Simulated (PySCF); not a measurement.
The aim was a calculation of F₆Ga₂, singlet, geometry from GFN2-xTB (such geometries of metal compounds can be far from the true shape) with PySCF with CAMB3LYP/STO-3G.

PySCF was given this input:
```python
from pyscf import gto, scf, dft

mol = gto.Mole()
mol.atom = '''
Ga    2.82219423   -0.02304166    0.00921557
Ga   -2.82219423    0.02304166   -0.00921557
F     0.01885246    2.31238554    0.00823388
F     4.24531764   -0.04500695    2.91949394
F     4.26446117   -0.02447069   -2.89170618
F    -0.01885246   -2.31238554   -0.00823388
F    -4.26446117    0.02447069    2.89170618
F    -4.24531764    0.04500695   -2.91949394
'''
mol.basis = 'sto-3g'
mol.verbose = 5
mol.build()

mf = dft.RKS(mol)
mf.xc = 'camb3lyp'
mf.kernel()
```

The log (banner, timings and long lists left out):

```
  mo_energy =
[-3.73845432e+02 -3.73845432e+02 -4.96971993e+01 -4.96971944e+01
 -4.55511180e+01 -4.55511179e+01 -4.54970528e+01 -4.54970526e+01
 -4.54966792e+01 -4.54966789e+01 -2.60168353e+01 -2.60168353e+01
 -2.41476968e+01 -2.41476968e+01 -2.32116490e+01 -2.32116479e+01
 -8.44532683e+00 -8.44532181e+00 -6.78878758e+00 -6.78878725e+00
 -6.70277325e+00 -6.70277228e+00 -6.70200110e+00 -6.70199532e+00
 -3.55364414e+00 -3.55364413e+00 -3.40769502e+00 -3.40769502e+00
 -3.38445610e+00 -3.38445609e+00 -3.38386273e+00 -3.38386272e+00
 -3.30434689e+00 -3.30434687e+00 -2.09073401e+00 -2.09073401e+00
 -1.20951755e+00 -1.20951754e+00 -1.20927092e+00 -1.20927091e+00
 -1.20872276e+00 -1.20872272e+00 -8.79353050e-01 -8.79352885e-01
 -7.39056989e-01 -7.38917270e-01 -4.59373112e-01 -4.59298669e-01
 -4.31695709e-01 -4.31226790e-01 -4.18703408e-01 -4.16376211e-01
 -2.63007253e-01 -2.62327573e-01 -6.78806915e-02 -6.78798244e-02
 -3.32538813e-02 -3.32528641e-02 -1.63452128e-02 -1.63445441e-02
  5.52125777e-01  5.52197306e-01  5.53599801e-01  5.53725457e-01
  5.54372372e-01  5.54684359e-01]
nelec by numeric integration = 116.00010609140614
E1 = -7432.912728206293  E2 = 2449.6939291025483  Ecoul = 2661.2292399102753  Exc = -211.53531080772723
cycle= 49 E= -4368.65891964441  delta_E= -22.9  |g|= 0.273  |ddm|=    8
  HOMO = -0.238987161943217  LUMO = -0.176507882352039  gap/eV = 1.70015
  mo_energy =
[-3.70192915e+02 -3.70192915e+02 -4.61179851e+01 -4.61179799e+01
 -4.19373646e+01 -4.19373646e+01 -4.19105130e+01 -4.19105126e+01
 -4.19103261e+01 -4.19103258e+01 -2.65119012e+01 -2.65119004e+01
 -2.47455404e+01 -2.47455404e+01 -2.45248411e+01 -2.45248411e+01
 -5.87990365e+00 -5.87990364e+00 -4.20964076e+00 -4.20964056e+00
 -4.16914113e+00 -4.16913736e+00 -4.16877273e+00 -4.16877185e+00
 -2.35725637e+00 -2.35725626e+00 -1.46284575e+00 -1.46284443e+00
 -1.46001835e+00 -1.45998744e+00 -1.45664276e+00 -1.45662249e+00
 -1.24203690e+00 -1.24203690e+00 -1.09063464e+00 -1.09063464e+00
 -9.43102579e-01 -9.43102577e-01 -8.68253782e-01 -8.68253742e-01
 -8.56890581e-01 -8.56890575e-01 -8.56576461e-01 -8.56576458e-01
 -8.18373735e-01 -8.18373705e-01 -4.40448217e-01 -4.40447742e-01
 -3.68939968e-01 -3.68939469e-01 -3.50010032e-01 -3.50009560e-01
 -2.42807506e-01 -2.42803391e-01 -2.42784199e-01 -2.42784176e-01
 -2.39029320e-01 -2.38987162e-01 -1.76507882e-01 -1.73980775e-01
  9.94782051e-02  9.99257622e-02  1.05559448e-01  1.08682758e-01
  1.11491891e-01  1.12248900e-01]
nelec by numeric integration = 116.00025449623989
E1 = -7399.9657280880965  E2 = 2395.1588256074865  Ecoul = 2614.212714254179  Exc = -219.0538886466923
cycle= 50 E= -4390.24702302128  delta_E= -21.6  |g|= 1.06  |ddm|=  8.4
SCF not converged.
SCF energy = -4390.24702302128
```

Task: Why isn't this the intended calculation, and what should change?

Result: Coordinates in bohr were typed where the program reads ångström. The run doesn't converge: `SCF not converged.`. Mend: convert the coordinates to ångström or declare the unit.
```diff
 mol.atom = '''
-Ga    2.82219423   -0.02304166    0.00921557
-Ga   -2.82219423    0.02304166   -0.00921557
-F     0.01885246    2.31238554    0.00823388
-F     4.24531764   -0.04500695    2.91949394
-F     4.26446117   -0.02447069   -2.89170618
-F    -0.01885246   -2.31238554   -0.00823388
-F    -4.26446117    0.02447069    2.89170618
-F    -4.24531764    0.04500695   -2.91949394
+    Ga    1.49344087   -0.01219312    0.00487667
+    Ga   -1.49344087    0.01219312   -0.00487667
+    F     0.00997629    1.22366173    0.00435718
+    F     2.24652535   -0.02381665    1.54492966
+    F     2.25665567   -0.01294933   -1.53022501
+    F    -0.00997629   -1.22366173   -0.00435718
+    F    -2.25665567    0.01294933    1.53022501
+    F    -2.24652535    0.02381665   -1.54492966
 '''
```
The mended run converges to -4394.82470 Eh.
